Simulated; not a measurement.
Consider the ligand exchange at the Sb–N bond: `C/C(O)=[N]\[SbH2]` + NH₃ → `[NH2][SbH2]` + `CC(=N)O`.

Isolated molecules relaxed with PBE0-D4/def2-TZVP; ΔE leaves out vibrations. CCSD(T)/CBS adds triple-zeta CCSD(T) − MP2 to the extrapolated MP2 energy (def2 sets, frozen cores). This one scheme is used for every species. Functionals use def2-TZVPP. B3LYP here is the variant with VWN-RPA as its local correlation; programs differ in this. def2 core potentials past Kr. For Sb outer-core shells are correlated without core-valence functions, which leaves a few kJ/mol of doubt a bond. One conformer a species, not always the lowest.

Task: Is it downhill or uphill in electronic energy at CCSD(T)/CBS, and by how much? (An estimate is asked.)

Result: the program gave: Uphill: ΔE = +0.08 eV.

Task: What do these levels give: LDA (SPW92), BLYP-D4, r2SCAN-D4, B97M-V, PBE0-D4, BLYP, B3LYP, CAM-B3LYP, HF/def2-TZVPP, CCSD(T)/def2-TZVPP, MP2/CBS(def2), CCSD/CBS(def2)? (Estimate.)

Result: The calculation gave: LDA (SPW92) 0.07, BLYP-D4 0.10, r2SCAN-D4 0.06, B97M-V 0.05, PBE0-D4 0.05, BLYP -0.01, B3LYP -0.03, CAM-B3LYP -0.03, HF/def2-TZVPP -0.12, CCSD(T)/def2-TZVPP 0.06, MP2/CBS(def2) 0.13, CCSD/CBS(def2) 0.04 eV.

Largest T1 diagnostic among the species: 0.015.

From BLYP to BHLYP (50 % exact exchange), in def2-TZVPP and without D4, ΔE moves by −0.04 eV. The D4 term adds +0.09 eV with B3LYP and +0.05 eV with PBE0; it sums over pairs of atoms, weighted by their polarisabilities, and B3LYP, whose exchange is more repulsive, gets the larger term. In def2-TZVPP, CCSD(T) changes the Hartree–Fock value by +0.18 eV (the triples alone add +0.04 eV) and MP2 changes it by +0.23 eV.

Wall times of runs on species here (4 to 11 atoms): BLYP-D4/def2-TZVPP single point (4 runs), 0.46 to 13 s each; r2SCAN-D4/def2-TZVPP single point (4 runs), 1.4 to 4.6 s each; PBE0-D4/def2-TZVP relaxation (4 runs), 2.4 to 25 s each; PBE0-D4/def2-TZVP vibrational analysis (4 runs), 7.5 s to 7.9 min each. They ran on 2 to 4 threads of various AMD EPYC, Arm Neoverse and Intel Xeon processors (where recorded). Some hosts were shared, so the times are rough. The program was a development build.
